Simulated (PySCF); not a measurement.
Cl2In, doublet, at a GFN2-xTB geometry of the parent state (such geometries of metal compounds can be far from the true shape) (a state made from the parent by changing its charge; the spin is typed, not shown lowest) (all electrons, no relativity); PBE/STO-3G in PySCF.

Here is a job for PySCF.
```python
from pyscf import gto, scf, dft

mol = gto.M(
    atom='''
In    0.00000000    0.00000000    0.00000000
Cl    0.00000000    0.00000000    2.29969147
Cl   -0.00000000   -0.00000000   -2.29969147
''',
    basis='sto-3g',
    spin=1,
    verbose=4,
)

mf = dft.UKS(mol)
mf.xc = 'pbe'
mf.kernel()
```

What the program printed (banner, timings and long lists left out):

```
PySCF version 2.14.0

[INPUT] verbose = 4
[INPUT] num. atoms = 3
[INPUT] num. electrons = 83
[INPUT] charge = 0
[INPUT] spin (= nelec alpha-beta = 2S) = 1
[INPUT] symmetry False subgroup None
[INPUT] Mole.unit = angstrom
[INPUT] Symbol           X                Y                Z      unit          X                Y                Z       unit  Magmom
[INPUT]  1 In     0.000000000000   0.000000000000   0.000000000000 AA    0.000000000000   0.000000000000   0.000000000000 Bohr   0.0
[INPUT]  2 Cl     0.000000000000   0.000000000000   2.299691470000 AA    0.000000000000   0.000000000000   4.345787049298 Bohr   0.0
[INPUT]  3 Cl     0.000000000000   0.000000000000  -2.299691470000 AA    0.000000000000   0.000000000000  -4.345787049298 Bohr   0.0

nuclear repulsion = 416.610381378968
number of shells = 21
number of NR pGTOs = 135
number of NR cGTOs = 45
basis = sto-3g
ecp = {}

******** <class 'pyscf.dft.uks.UKS'> ********
method = UKS
initial guess = minao
damping factor = 0
level_shift factor = 0
DIIS = <class 'pyscf.scf.diis.CDIIS'>
diis_start_cycle = 1
diis_space = 8
diis_damp = 0
SCF conv_tol = 1e-09
SCF conv_tol_grad = None
SCF max_cycles = 50
direct_scf = True
direct_scf_tol = 1e-13
number electrons alpha = 42  beta = 41
XC library pyscf.dft.libxc version 7.1.2
    S. Lehtola, C. Steigemann, M. J. T. Oliveira, and M. A. L. Marques,  SoftwareX 7, 1–5 (2018)
XC functionals = pbe
    J. P. Perdew, K. Burke, and M. Ernzerhof,  Phys. Rev. Lett. 77, 3865 (1996)
    J. P. Perdew, K. Burke, and M. Ernzerhof,  Phys. Rev. Lett. 78, 1396 (1997)
    J. P. Perdew, K. Burke, and M. Ernzerhof,  Phys. Rev. Lett. 77, 3865 (1996)
    J. P. Perdew, K. Burke, and M. Ernzerhof,  Phys. Rev. Lett. 78, 1396 (1997)
radial grids:
    Treutler-Ahlrichs [JCP 102, 346 (1995); DOI:10.1063/1.469408] (M4) radial grids

becke partition: Becke, JCP 88, 2547 (1988); DOI:10.1063/1.454033
pruning grids: <function nwchem_prune>
grids dens level: 3
symmetrized grids: False
atomic radii adjust function: <function treutler_atomic_radii_adjust>
small_rho_cutoff = 0
Set gradient conv threshold to 3.16228e-05
tot grids = 59640
init E= -6579.131122478

cycle= 1 E= -6594.26793298647  delta_E= -15.1  |g|= 0.179  |ddm|= 1.88
cycle= 2 E= -6594.29307593271  delta_E= -0.0251  |g|= 0.0681  |ddm|= 0.88
cycle= 3 E= -6594.29830218958  delta_E= -0.00523  |g|= 0.0261  |ddm|= 0.328
cycle= 4 E= -6594.29909621242  delta_E= -0.000794  |g|= 0.00617  |ddm|= 0.0823
cycle= 5 E= -6594.29915831092  delta_E= -6.21e-05  |g|= 0.000201  |ddm|= 0.0222
cycle= 6 E= -6594.29915836739  delta_E= -5.65e-08  |g|= 5.6e-06  |ddm|= 0.000588
cycle= 7 E= -6594.29915836747  delta_E= -8.55e-11  |g|= 9.75e-07  |ddm|= 3.3e-05
Extra cycle  E= -6594.29915836746  delta_E= 9.09e-12  |g|= 1.15e-06  |ddm|= 6.06e-06
converged SCF energy = -6594.29915836746  <S^2> = 0.75141542  2S+1 = 2.0014149
```
